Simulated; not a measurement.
Input (CCSD(T)/def2-TZVPPD):
A basis named .json is the Basis Set Exchange file of that set.

Input:
```yaml
crystal:
  periodic: [false, false, false]
  atoms:
    - {symbol: Ga, position_ang: [0.39713029, -0.00459403, 0.42121933]}
    - {symbol: Cl, position_ang: [0.98926004, 0.33117172, -1.65455401]}
    - {symbol: Cl, position_ang: [-1.71343880, -0.32279437, 0.88644818]}
basis:
  gaussian:
    orbitals: def2-TZVPPD.json
magnetization: {spin_polarized: true, initial_magnetization: 1}
correlation: {method: ccsd_t, electrons: outside_noble_gas}
```

Output:

```
Functional definition: HF
integrals: 0.64 GiB planned
939 factors; integrals over basis functions are off by at most 1.6e-3 eV
mean field: 0.92 GiB planned
mean field evaluation 1: about -77343.3754 eV, gradient 1.3e1 eV
mean field evaluation 2: about -77343.4494 eV, gradient 1.3e1 eV
mean field evaluation 4: about -77344.8904 eV, gradient 2.2e0 eV
mean field evaluation 8: about -77344.9895 eV, gradient 2.1e-1 eV
mean field evaluation 16: about -77344.9909 eV, gradient 2.6e-6 eV
mean field -77344.99085437 eV, -2842.3759875802 hartree, gradient 2.6e-6 eV, S^2 0.758195; 0 other end points of the search recorded, 0 dependent functions left out
24 core orbitals not correlated
reference -77344.99085437 eV, -2842.3759875802 hartree; 9, 8 occupied and 123, 124 virtual orbitals, 939 factors
second order -11.63405553 eV of doubles, -0.00000000 eV of singles
coupled cluster: 1.24 GiB planned
cycle   1  -12.27006306 eV  change   -6.4e-1 eV  update   6.9e-2
cycle   2  -12.52515742 eV  change   -2.6e-1 eV  update   2.2e-2
cycle   3  -12.57887332 eV  change   -5.4e-2 eV  update   1.3e-2
cycle   4  -12.57105742 eV  change    7.8e-3 eV  update   4.8e-3
cycle   5  -12.57048143 eV  change    5.8e-4 eV  update   1.9e-3
cycle   6  -12.57091119 eV  change   -4.3e-4 eV  update   7.5e-4
cycle   7  -12.57101695 eV  change   -1.1e-4 eV  update   3.0e-4
cycle   8  -12.57110953 eV  change   -9.3e-5 eV  update   1.2e-4
cycle   9  -12.57109323 eV  change    1.6e-5 eV  update   4.7e-5
cycle  10  -12.57107458 eV  change    1.9e-5 eV  update   1.9e-5
perturbative correction -0.56782917 eV, -0.0208673372 hartree
Total energy: -77358.12975812 eV, -2842.8588333873 hartree
```

It need not be the lowest isomer of its formula.
